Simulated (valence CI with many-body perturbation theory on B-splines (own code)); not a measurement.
**E1 transitions of Th⁷⁷⁺**

Computed by valence CI with perturbative core correlation (CI+MBPT): three valence electrons over a frozen Dirac-Fock core [Ne], a basis of 11 s, 11 p, 9 d, 7 f, 5 g, 2 h, 1 i functions for each j, with the one-electron correlation potential Σ1 (screened to all orders), the two-electron term Σ2, the three-electron term Σ3, Breit, model QED; selected single and double excitations, second order for the rest (own B-spline code, finite nucleus).

The last digits are not significant, and no measured levels were compared; by estimate large intervals hold to a few tenths of a per cent, small ones and those within an open d or f shell to about a per cent.

Lines 151 to 200 of 258 in falling wavelength, among levels below 2983.3 eV, chosen from the strongest by gf and those to the six lowest levels. Wavelengths and rates use the calculated energies. Electric multipoles are in the length gauge, E1 and E2 with the static RPA response of the core. Weak lines are less certain than strong ones. Lines between different terms over intervals too small for the method are left out, as are lines whose strength nearly cancels. The highest levels of a list are the least certain.

Levels are named by their leading jj configuration (3d3/2^4 stands for four electrons in 3d with j = 3/2), which in mixed levels can hold well under half, so a name can repeat and another be missing. Letters in brackets count levels of one name in rising energy.

| λ vac (Å) | Upper | Lower | A (s⁻¹) | S (a.u.) with core polarisation | S without |
| --- | --- | --- | --- | --- | --- |
| 10.22 | (3s 3d3/2^2) J=5/2 | (3s 3p1/2 3d3/2) J=3/2 [b] | 2.08e+13 | 6.58e-02 | 6.66e-02 |
| 10.22 | (3p1/2 3p3/2 3d5/2) J=5/2 [b] | (3s 3p1/2 3d5/2) J=5/2 [a] | 4.77e+12 | 1.51e-02 | 1.53e-02 |
| 10.20 | (3s 3p3/2 3d3/2) J=3/2 [a] | (3s 3p1/2 3p3/2) J=5/2 | 8.34e+11 | 1.75e-03 | 1.77e-03 |
| 10.20 | (3s 3d3/2 3d5/2) J=5/2 [a] | (3s 3p1/2 3d5/2) J=7/2 | 1.72e+12 | 5.40e-03 | 5.47e-03 |
| 10.20 | (3p1/2 3p3/2 3d3/2) J=5/2 [b] | (3s 3p1/2 3d3/2) J=5/2 | 3.87e+12 | 1.21e-02 | 1.23e-02 |
| 10.19 | (3p1/2 3p3/2^2) J=3/2 | (3s 3p1/2 3p3/2) J=3/2 [a] | 5.71e+12 | 1.19e-02 | 1.21e-02 |
| 10.16 | (3s 3d3/2 3d5/2) J=7/2 [a] | (3s 3p1/2 3d5/2) J=7/2 | 9.71e+12 | 4.02e-02 | 4.07e-02 |
| 10.15 | (3p1/2 3p3/2 3d3/2) J=3/2 [b] | (3p1/2^2 3p3/2) J=3/2 | 5.59e+12 | 1.16e-02 | 1.17e-02 |
| 10.14 | (3p1/2 3p3/2 3d3/2) J=5/2 [b] | (3p1/2^2 3p3/2) J=3/2 | 5.35e+12 | 1.65e-02 | 1.67e-02 |
| 10.13 | (3s 3p3/2 3d3/2) J=7/2 | (3s 3p1/2 3p3/2) J=5/2 | 9.31e+12 | 3.82e-02 | 3.87e-02 |
| 10.13 | (3s 3p3/2 3d3/2) J=3/2 [b] | (3s 3p1/2 3p3/2) J=1/2 | 8.40e+12 | 1.72e-02 | 1.74e-02 |
| 10.11 | (3s 3p3/2 3d3/2) J=5/2 [a] | (3s 3p1/2 3p3/2) J=5/2 | 1.28e+13 | 3.91e-02 | 3.96e-02 |
| 10.09 | (3p1/2 3p3/2 3d3/2) J=1/2 [b] | (3p1/2^2 3p3/2) J=3/2 | 7.66e+12 | 7.78e-03 | 7.88e-03 |
| 10.07 | (3s 3d3/2 3d5/2) J=5/2 [b] | (3s 3p1/2 3d5/2) J=3/2 | 6.26e+12 | 1.90e-02 | 1.92e-02 |
| 10.06 | (3p1/2 3p3/2 3d5/2) J=3/2 [b] | (3s 3p1/2 3d5/2) J=5/2 [a] | 2.54e+12 | 5.11e-03 | 5.17e-03 |
| 10.06 | (3s 3p1/2 3d3/2) J=1/2 | (3s 3p1/2^2) J=1/2 | 1.30e+13 | 1.31e-02 | 1.32e-02 |
| 10.04 | (3s 3d3/2 3d5/2) J=7/2 [b] | (3s 3p1/2 3d5/2) J=5/2 [b] | 1.17e+13 | 4.70e-02 | 4.76e-02 |
| 10.04 | (3s 3d3/2 3d5/2) J=5/2 [b] | (3s 3p1/2 3d5/2) J=5/2 [b] | 9.43e+12 | 2.82e-02 | 2.86e-02 |
| 10.04 | (3s 3d3/2 3d5/2) J=5/2 [a] | (3s 3p1/2 3d5/2) J=5/2 [a] | 7.77e+12 | 2.32e-02 | 2.35e-02 |
| 10.03 | (3p1/2 3d3/2^2) J=1/2 | (3p1/2^2 3d3/2) J=3/2 | 1.01e+13 | 1.00e-02 | 1.02e-02 |
| 10.03 | (3s 3p3/2 3d3/2) J=1/2 [a] | (3s 3p1/2 3p3/2) J=3/2 [a] | 7.38e+12 | 7.34e-03 | 7.44e-03 |
| 10.03 | (3p1/2 3d3/2^2) J=3/2 | (3p1/2^2 3d3/2) J=3/2 | 1.95e+13 | 3.88e-02 | 3.93e-02 |
| 10.02 | (3s 3d3/2^2) J=1/2 | (3s 3p1/2 3d3/2) J=3/2 [b] | 1.67e+13 | 1.66e-02 | 1.68e-02 |
| 10.01 | (3s 3d3/2 3d5/2) J=9/2 | (3s 3p1/2 3d5/2) J=7/2 | 1.55e+13 | 7.67e-02 | 7.77e-02 |
| 10.00 | (3s 3p3/2 3d3/2) J=3/2 [a] | (3s 3p1/2 3p3/2) J=3/2 [a] | 1.42e+13 | 2.80e-02 | 2.84e-02 |
| 10.00 | (3s 3d3/2 3d5/2) J=3/2 [b] | (3s 3p1/2 3d5/2) J=3/2 | 1.17e+13 | 2.30e-02 | 2.33e-02 |
| 9.997 | (3s 3d3/2 3d5/2) J=7/2 [a] | (3s 3p1/2 3d5/2) J=5/2 [a] | 3.41e+12 | 1.35e-02 | 1.36e-02 |
| 9.995 | (3s 3p3/2 3d3/2) J=3/2 [b] | (3s 3p1/2 3p3/2) J=3/2 [b] | 1.31e+13 | 2.57e-02 | 2.61e-02 |
| 9.987 | (3p1/2 3p3/2 3d3/2) J=3/2 [b] | (3s 3p1/2 3d3/2) J=3/2 [a] | 1.13e+13 | 2.23e-02 | 2.26e-02 |
| 9.968 | (3s 3p3/2 3d3/2) J=1/2 [b] | (3s 3p1/2 3p3/2) J=3/2 [a] | 2.35e+12 | 2.30e-03 | 2.33e-03 |
| 9.966 | (3s 3d3/2 3d5/2) J=3/2 [b] | (3s 3p1/2 3d5/2) J=5/2 [b] | 5.93e+12 | 1.16e-02 | 1.17e-02 |
| 9.964 | (3s 3d3/2 3d5/2) J=3/2 [a] | (3s 3p1/2 3d5/2) J=5/2 [a] | 8.96e+12 | 1.75e-02 | 1.77e-02 |
| 9.942 | (3s 3p1/2 3d3/2) J=3/2 [b] | (3s 3p1/2^2) J=1/2 | 2.25e+13 | 4.37e-02 | 4.43e-02 |
| 9.938 | (3s 3p3/2 3d3/2) J=1/2 [c] | (3s 3p1/2 3p3/2) J=1/2 | 1.48e+13 | 1.43e-02 | 1.45e-02 |
| 9.938 | (3s 3d3/2 3d5/2) J=7/2 [b] | (3s 3p1/2 3d5/2) J=7/2 | 1.18e+12 | 4.57e-03 | 4.63e-03 |
| 9.936 | (3s 3d3/2 3d5/2) J=5/2 [b] | (3s 3p1/2 3d5/2) J=7/2 | 1.08e+12 | 3.13e-03 | 3.17e-03 |
| 9.929 | (3p1/2 3p3/2 3d3/2) J=1/2 [b] | (3s 3p1/2 3d3/2) J=3/2 [a] | 2.02e+12 | 1.95e-03 | 1.98e-03 |
| 9.924 | (3s^2 3d3/2) J=3/2 | (3s^2 3p1/2) J=1/2 | 2.34e+13 | 4.52e-02 | 4.57e-02 |
| 9.919 | (3s 3p3/2 3d3/2) J=5/2 [a] | (3s 3p1/2 3p3/2) J=3/2 [a] | 3.05e+12 | 8.81e-03 | 8.93e-03 |
| 9.911 | (3s 3d3/2 3d5/2) J=1/2 | (3s 3p1/2 3d5/2) J=3/2 | 1.96e+13 | 1.88e-02 | 1.90e-02 |
| 9.909 | (3s 3d3/2^2) J=1/2 | (3s 3p1/2 3d3/2) J=1/2 | 1.41e+13 | 1.35e-02 | 1.37e-02 |
| 9.908 | (3s 3d3/2^2) J=3/2 | (3p1/2^2 3p3/2) J=3/2 | 1.06e+13 | 2.04e-02 | 2.07e-02 |
| 9.885 | (3s 3p3/2 3d3/2) J=5/2 [b] | (3s 3p1/2 3p3/2) J=3/2 [b] | 2.91e+12 | 8.33e-03 | 8.44e-03 |
| 9.815 | (3s 3p3/2 3d3/2) J=3/2 [b] | (3s 3p1/2 3p3/2) J=5/2 | 2.74e+08 | 5.11e-07 | 5.23e-07 |
| 9.814 | (3s 3d3/2^2) J=5/2 | (3s 3p1/2 3d3/2) J=5/2 | 9.83e+12 | 2.75e-02 | 2.79e-02 |
| 9.809 | (3s 3p3/2 3d3/2) J=1/2 [c] | (3s 3p1/2 3p3/2) J=3/2 [b] | 1.27e+11 | 1.18e-04 | 1.20e-04 |
| 9.778 | (3s 3d3/2 3d5/2) J=5/2 [b] | (3s 3p1/2 3d5/2) J=5/2 [a] | 1.34e+12 | 3.70e-03 | 3.75e-03 |
| 9.749 | (3s 3d3/2^2) J=3/2 | (3s 3p1/2 3d3/2) J=3/2 [a] | 2.48e+12 | 4.54e-03 | 4.60e-03 |
| 9.709 | (3s 3p3/2 3d3/2) J=5/2 [b] | (3s 3p1/2 3p3/2) J=5/2 | 2.57e+12 | 6.96e-03 | 7.05e-03 |
| 9.631 | (3s 3p3/2 3d3/2) J=3/2 [b] | (3s 3p1/2 3p3/2) J=3/2 [a] | 4.20e+11 | 7.41e-04 | 7.50e-04 |

Cost: the run behind this took 83 s on one thread of Arm Neoverse V2. The host was shared with other jobs, which can slow a run.
